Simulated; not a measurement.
Pulling on the Al1–I4 bond in AlH2I (SMILES [AlH2][I]) (multiplicity 1 held, fragments rigid). Energies count from the point at 2.485 Å.
Geometry at that point (charge 0, multiplicity 1):
```json
[
 {"atom": "Al", "x (Å)": "-1.0295", "y (Å)": "-1.5930", "z (Å)": "0.2675"},
 {"atom": "H", "x (Å)": "-0.5193", "y (Å)": "-2.6238", "z (Å)": "1.3372"},
 {"atom": "H", "x (Å)": "-2.3270", "y (Å)": "-1.7805", "z (Å)": "-0.5976"},
 {"atom": "I", "x (Å)": "0.3062", "y (Å)": "0.4738", "z (Å)": "-0.0796"}
]
```

R- and RO- levels are restricted; in cc, def2 and unpolarised 6-31G sets they are followed outwards from rest. Unrestricted levels (U-) break spin symmetry where that is lower. Active spaces are followed from a long bond inwards. Curves can end on different states.

Frozen-core correlation. Filled d and f shells under p-block atoms count as core.

Codes used: the program. Values without a source in brackets are computed. In def2 rows elements past Kr take small-core potentials, without spin–orbit coupling.

```csv
level,energy at R = 7.953 Å (kcal/mol)
U-HF/def2-SVP,69.52
R-MP2/def2-SVP,___
U-SCS-MP2/def2-SVP,85.96
U-CCSD/def2-SVP,84.51
R-CCSDT/def2-SVP,86.46
R-CCSDT(Q)/def2-SVP,81.95
"SC-NEVPT2 on CASSCF(6,4)/def2-SVP",87.47
"FIC-MRCISD on CASSCF(6,4)/def2-SVP",84.48
"FIC-MRCISD+Q on CASSCF(6,4)/def2-SVP",85.51
```

Question: What belongs in the gaps?

Answer: 
- R-MP2/def2-SVP, energy at R = 7.953 Å (kcal/mol): 106.64

At this distance a closed-shell reference fails for the broken bond, so the restricted values are not the bond's true energy: R-MP2 lies far above the U-CCSD and multireference CI values, R-CCSDT slightly above them and R-CCSDT(Q) below them.

Doubts at one or more of the structures used: a spin-contaminated determinant (U-HF/def2-SVP, U-SCS-MP2/def2-SVP, U-CCSD/def2-SVP); a restricted determinant that unrestricted orbitals would lower (R-MP2/def2-SVP, R-CCSDT/def2-SVP, R-CCSDT(Q)/def2-SVP); other coupled-cluster roots lie near (R-CCSDT/def2-SVP, R-CCSDT(Q)/def2-SVP); T1 above 0.05 (R-CCSDT/def2-SVP, R-CCSDT(Q)/def2-SVP); active orbitals that take no part (SC-NEVPT2 on CASSCF(6,4)/def2-SVP, FIC-MRCISD on CASSCF(6,4)/def2-SVP, FIC-MRCISD+Q on CASSCF(6,4)/def2-SVP).
